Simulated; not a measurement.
Reactions of CH7FO2Si2 (`CO[SiH2][SiH](O)F`).

Calculated with an electronic-structure code (gas phase, PBE0-D4/def2-TZVP geometries, no zero-point term in ΔE). CBS: MP2 limit from def2 TZ/QZ plus the TZ coupled-cluster correction, frozen cores. This one scheme is used for every species. For Br outer-core shells are correlated without core-valence functions, which leaves a few kJ/mol of doubt a bond. Scalar relativity is left out up to krypton. Each species was taken in one conformer, which may not be the lowest.

**Question.** Order these by ΔE at CCSD(T)/CBS, lowest first. (Estimate.)
A. `CO[SiH2][SiH](O)F` + `CN[Si](O)(F)Cl` → `CN[Si](F)(Cl)OC` + `O[SiH2][SiH](O)F`
B. `CO[SiH2][SiH](O)F` + HBr → `O[SiH](F)[SiH2]Br` + CH₃OH
C. `CO[SiH2][SiH](O)F` + `C[SiH](O)O` → `C[Si@H](O)O[Si@@H](O)F` + `CO[SiH3]`
D. `CO[SiH2][SiH](O)F` → `O[SiH](F)[SiH3]` + `C=O`
E. `CO[SiH2][SiH](O)F` + CH₃NH₂ → `CN[SiH2]OC` + `O[SiH2]F`
F. `CO[SiH2][SiH](O)F` + `BN` → `BN[SiH2]OC` + `O[SiH2]F`

**Answer.** C (-164.9 kJ/mol), E (-88.5 kJ/mol), F (-75.1 kJ/mol), B (-14.7 kJ/mol), A (-1.5 kJ/mol), D (+185.5 kJ/mol).

Largest T1 diagnostic: 0.015, for `C=O`.

Wall times of runs on species here: PBE0-D4/def2-TZVP vibrational analysis (11 runs), 3.5 s to 5 min each. They ran on 2 to 4 threads of AMD EPYC 7R13 (where recorded). Some shared hosts; development build.
